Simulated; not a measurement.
Species: Pu LXXI. Configuration: [Ar] 3d6.

Method: scalar-relativistic Kohn-Sham, PBE, spin-polarised, spherical densities, finite nucleus; open shells are filled with parallel spins first (spin-orbit coupling, left out, can overturn this in heavy ions); Fermi nuclear charge, rms radius 5.8948 fm; computed with a radial shooting solver on a logarithmic mesh with Libxc functionals.

Energy parts (hartree):
part                       energy
total                 -24389.1919
kinetic                29717.5037
electron-nucleus      -56792.4186
Hartree                 2978.2749
exchange-correlation    -292.5519

Orbitals (lengths in bohr, moments of r in powers of bohr; r(max) is where P^2 peaks):
| orbital | occ. | eigenvalue (hartree) | <r^2> | r(max) | <r^4> |
|---|---|---|---|---|---|
| 1s up | 1 | -4683.003 | 0.0002463 | 0.007817 | 1.746e-07 |
| 1s down | 1 | -4682.993 | 0.0002463 | 0.007817 | 1.745e-07 |
| 2s up | 1 | -1035.553 | 0.003639 | 0.04665 | 0.00002318 |
| 2s down | 1 | -1034.693 | 0.003634 | 0.04662 | 0.00002313 |
| 2p up | 3 | -887.8355 | 0.003277 | 0.04005 | 0.00002134 |
| 2p down | 3 | -887.0914 | 0.003271 | 0.04002 | 0.00002127 |
| 3s up | 1 | -388.0570 | 0.02188 | 0.1297 | 0.0007110 |
| 3s down | 1 | -386.9608 | 0.02193 | 0.1298 | 0.0007143 |
| 3p up | 3 | -346.2756 | 0.02309 | 0.1319 | 0.0008162 |
| 3p down | 3 | -345.2168 | 0.02315 | 0.1320 | 0.0008209 |
| 3d up | 5 | -314.9055 | 0.01866 | 0.1067 | 0.0005826 |
| 3d down | 1 | -313.5743 | 0.01873 | 0.1069 | 0.0005880 |
| 4s up | 0 | -198.5344 | 0.08009 | 0.2668 | 0.008847 |
| 4s down | 0 | -198.1358 | 0.08031 | 0.2672 | 0.008896 |
| 4p up | 0 | -182.2758 | 0.08672 | 0.2780 | 0.01050 |
| 4p down | 0 | -181.8962 | 0.08699 | 0.2784 | 0.01056 |

The highest occupied level is 3d down at -8532.8 eV. The electron density at the nucleus is 7.968e+06 e/bohr^3 (large components only). Spin moment in Bohr magnetons: 4.

The run behind this took 0.14 s of wall time on one thread (processor not recorded).
